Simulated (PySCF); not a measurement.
**Ds⁷¹⁺: ionisation energy**

Ds⁷¹⁺ [Kr] 4d3 (4F) → Ds⁷²⁺ [Kr] 4d2 (3F), as a difference of total energies. Computed with PySCF 2.14 in an even-tempered Gaussian basis (17 s from 13 bohr⁻², ratio 2.5; 11 p from 17 bohr⁻², ratio 2.5; 8 d from 17 bohr⁻², ratio 2.5; 4 f from 70 bohr⁻², ratio 2.7; 3 g from 100 bohr⁻², ratio 2.7), with no relativity, point nucleus. Correlated levels: outer shells: [Ar] 3d10 frozen; virtual orbitals above 40 to 60 times the deepest correlated orbital energy dropped. The calculations carry no spin-orbit coupling.

```json
{"method": "UHF", "ionisation energy (eV)": "5260.6"}
{"method": "LDA", "ionisation energy (eV)": "5262.6"}
{"method": "PBE", "ionisation energy (eV)": "5262.5"}
{"method": "PBE0", "ionisation energy (eV)": "5262.5"}
{"method": "r2SCAN", "ionisation energy (eV)": "5262.7"}
{"method": "MN15", "ionisation energy (eV)": "5267.6"}
{"method": "TPSSh", "ionisation energy (eV)": "5261.9"}
{"method": "MP2 (outer shells)", "ionisation energy (eV)": "5259.7"}
{"method": "SCS-MP2 (outer shells)", "ionisation energy (eV)": "5259.5"}
```

Spin-orbit coupling is strong in these open shells (close to jj coupling). The scalar numbers leave it out and a first-order estimate fails, so it can dominate the gap to the real levels.

All relativistic terms are absent from these numbers, so their closeness to the reference says little about the methods.

For comparison: 5400 ± 60 eV (theoretical estimate listed by NIST; NIST Atomic Spectra Database, ionization energies).
